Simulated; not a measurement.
Values are calculated unless marked as measured or tabulated.
Os III, 74 electrons, occupied as [Kr] 4d10 4f14 5s2 5p5 5d6 6d1 (not the ground configuration).

Code: a radial shooting solver on a logarithmic mesh with Libxc functionals. Model: scalar-relativistic Kohn-Sham, OLYP, spin-polarised, spherical densities, finite nucleus; open shells are filled with parallel spins first (spin-orbit coupling, left out, can overturn this in heavy ions); Fermi nuclear charge, rms radius 5.4126 fm.

Energy parts (hartree):
| part | energy |
|---|---|
| total | -17253.7346 |
| kinetic | 19114.8942 |
| electron-nucleus | -42680.6640 |
| Hartree | 6655.8318 |
| exchange-correlation | -343.7966 |

Orbitals (lengths in bohr, moments of r in powers of bohr):
| orbital | occ. | eigenvalue (hartree) | <r> |
|---|---|---|---|
| 1s up | 1 | -2714.573 | 0.01774 |
| 1s down | 1 | -2714.568 | 0.01774 |
| 2s up | 1 | -473.8937 | 0.07491 |
| 2s down | 1 | -473.8804 | 0.07491 |
| 2p up | 3 | -412.9508 | 0.06727 |
| 2p down | 3 | -412.9380 | 0.06727 |
| 3s up | 1 | -111.0922 | 0.1939 |
| 3s down | 1 | -111.0851 | 0.1939 |
| 3p up | 3 | -93.18774 | 0.1945 |
| 3p down | 3 | -93.17968 | 0.1945 |
| 3d up | 5 | -73.17444 | 0.1761 |
| 3d down | 5 | -73.16325 | 0.1761 |
| 4s up | 1 | -24.24604 | 0.4317 |
| 4s down | 1 | -24.23207 | 0.4317 |
| 4p up | 3 | -18.36867 | 0.4592 |
| 4p down | 3 | -18.35520 | 0.4592 |
| 4d up | 5 | -11.06855 | 0.4886 |
| 4d down | 5 | -11.05206 | 0.4882 |
| 5s up | 1 | -4.39226 | 1.002 |
| 5s down | 1 | -4.27099 | 0.9952 |
| 4f up | 7 | -2.94692 | 0.5552 |
| 4f down | 7 | -2.91776 | 0.5506 |
| 5p up | 3 | -2.88489 | 1.154 |
| 5p down | 2 | -2.74114 | 1.147 |
| 5d up | 5 | -1.15614 | 1.562 |
| 5d down | 1 | -1.01089 | 1.622 |
| 6d up | 1 | -0.33544 | 4.754 |

The highest occupied level is 6d up at -9.128 eV. Spin moment in Bohr magnetons: 6. The spin density at the nucleus is -27.33 e/bohr^3 (1s -2.35, 2s -1.86, 3s 0.56, 4s 3.43, 5s -27.10).

The run behind this took 0.41 s (wall time) on one thread (processor not recorded).
